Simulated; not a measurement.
# A barrier at the coupled-cluster level

Start structure (C$_{3}$H$_{10}$AlCl, closed shell), relaxed at PBE0-D4/def2-TZVP:

```json
{"atom": "Al1", "x (Å)": "-0.1410", "y (Å)": "-0.1592", "z (Å)": "-0.0728"}
{"atom": "C2", "x (Å)": "1.3837", "y (Å)": "-0.7241", "z (Å)": "1.0438"}
{"atom": "C3", "x (Å)": "-0.0048", "y (Å)": "-0.3222", "z (Å)": "-2.0234"}
{"atom": "C4", "x (Å)": "-1.8988", "y (Å)": "0.0790", "z (Å)": "0.7661"}
{"atom": "H5", "x (Å)": "1.6553", "y (Å)": "2.0494", "z (Å)": "0.8275"}
{"atom": "Cl6", "x (Å)": "0.6730", "y (Å)": "2.4501", "z (Å)": "0.1048"}
{"atom": "H7", "x (Å)": "1.3637", "y (Å)": "-0.2880", "z (Å)": "2.0486"}
{"atom": "H8", "x (Å)": "2.3547", "y (Å)": "-0.4975", "z (Å)": "0.5898"}
{"atom": "H9", "x (Å)": "1.3634", "y (Å)": "-1.8112", "z (Å)": "1.1860"}
{"atom": "H10", "x (Å)": "-0.2635", "y (Å)": "-1.3400", "z (Å)": "-2.3393"}
{"atom": "H11", "x (Å)": "-0.6910", "y (Å)": "0.3503", "z (Å)": "-2.5473"}
{"atom": "H12", "x (Å)": "1.0055", "y (Å)": "-0.1241", "z (Å)": "-2.3935"}
{"atom": "H13", "x (Å)": "-2.5488", "y (Å)": "0.7454", "z (Å)": "0.1908"}
{"atom": "H14", "x (Å)": "-1.8303", "y (Å)": "0.4749", "z (Å)": "1.7836"}
{"atom": "H15", "x (Å)": "-2.4210", "y (Å)": "-0.8828", "z (Å)": "0.8353"}
```

The step: C₃H₉Al ([CH3][Al]([CH3])[CH3]) + HCl → C₂H₆AlCl ([CH3][Al]([CH3])[Cl]) + CH₄; bonds formed: Al1–Cl6, C2–H5; bonds broken: Al1–C2, H5–Cl6. Program: an electronic-structure code. Basis: def2-TZVPP and def2-QZVPP. Cores are frozen in the correlated methods. Extrapolation: Hartree–Fock as exp(−7.88 √X), correlation as X^−2.97. Energies below are by CCSD(T) at an estimated basis limit (MP2 extrapolated from triple and quadruple zeta, plus CCSD(T) − MP2 in triple zeta).

(1) What are the electronic barrier and the energy of the step, from the start structure to the end structure? (An estimate is asked for; the value comes from the calculation.)

No T1 diagnostic of these runs exceeds 0.010. The end structure is not quite a true minimum (one mode of 55i cm⁻¹).

## Answers

(1) By the calculation: Barrier 24.3 kJ/mol; step energy -173.6 kJ/mol (downhill); reverse barrier, their difference, 197.9 kJ/mol. Barrier and step energy count from the start structure, the reverse barrier from the end structure.

The saddle point: One imaginary mode of 350i cm⁻¹.
```
   pair  start (Å)  saddle (Å)  end (Å)
Al1–Cl6       2.74        2.56     2.12
  C2–H5       2.80        1.74     1.09
 Al1–C2       1.97        2.03     3.04
 H5–Cl6       1.28        1.38     2.91
```

Zero-point energy (harmonic, PBE0-D4): ZPE is 300.6 kJ/mol at the start and 298.9 kJ/mol at the saddle, so the barrier goes from 24.3 to 22.6 kJ/mol.

Hydrogen chloride, the by-product of chloride precursors, can attack films and sites by steps of this kind.

Labels in which every atom is bracketed show which atoms are joined, not bond orders.

For scale, one of the runs: CCSD(T)/def2-TZVPP, 317 basis functions, launched by `dft run in.yaml --threads 8 --pin off --events-out ev --progress --plain --max-ram 19148MiB`. Hardware: 8 CPU threads of an Arm Neoverse V1, shared host. Wall time 4.2 min; peak host memory 12 GiB.
